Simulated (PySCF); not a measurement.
## CH9GeNSi2

CH9GeNSi2 is a carbene (divalent C1, bonded to 1 Ge + 1 N), neutral, triplet. The structure, one conformer, was relaxed in the gas phase by PBE0-D3(BJ)/def2-SVP. No frequency run checks that it is a minimum.

This triplet is an excited state: in a carbene with lone-pair donors on the centre (N) the singlet is known to lie well below it (the gap isn't computed here), so the molecule in its ground state shows no EPR spectrum.

SMILES: [SiH3]N([SiH3])[C][GeH3]

```xyz
14

C     0.771   -0.501   -0.501
Ge    2.156   -0.978    0.744
N    -0.433    0.131   -0.372
Si   -0.440    1.877   -0.688
Si   -1.849   -0.907   -0.119
H     2.744    0.280    1.424
H     1.604   -1.912    1.846
H     3.262   -1.703   -0.035
H     0.540    2.540    0.220
H    -0.055    2.158   -2.102
H    -1.822    2.372   -0.425
H    -3.031   -0.014    0.052
H    -2.053   -1.813   -1.286
H    -1.634   -1.734    1.105
```
Atoms count from 1 in this order.

EPR values by unrestricted B3LYP, IGLO-III on C N Si, def2-TZVP-core on Ge, pcH-1 on H (-core: s and p functions uncontracted, three tight s functions added).

Question: Predict g and the largest hyperfine couplings. Where does the spin sit?

Answer: g = 2.0012, 2.0014, 2.0030. The zero-field splitting dominates the spectrum: D = 0.5 cm⁻¹, |E| = 0.029 cm⁻¹ (spin-spin and spin-orbit parts, DFT, rough). The spin sits on C1 (81 %, bonded to 1 Ge + 1 N) by Mulliken populations.
```csv
atom,isotope,isotropic (MHz),"dipolar, principal values (MHz)"
C1,13C,187.9,"-65.1, 16.9, 48.1"
H7,1H,51.4,"-2.7, -1.8, 4.5"
H6,1H,51.4,"-2.7, -1.8, 4.5"
Si5,29Si,-42.5,"-5.6, 2.1, 3.5"
Si4,29Si,-42.6,"-5.5, 2.0, 3.5"
Ge2,73Ge,-22.4,"-4.7, 2.1, 2.6"
```

Question: How do the isotropic couplings move with BHandHLYP?

Answer: C1 187.9 to 212.9 MHz, H7 51.4 to 49.3 MHz, H6 51.4 to 49.2 MHz, Si5 -42.5 to -38.8 MHz.

Hyperfine couplings lack scalar relativity, which matters from Cu on.

The 2 runs behind this took 11 min in all, one thread each of Arm Neoverse V1 on a shared host, launched as `OMP_NUM_THREADS=1 python cluster_run.py task.json out`.
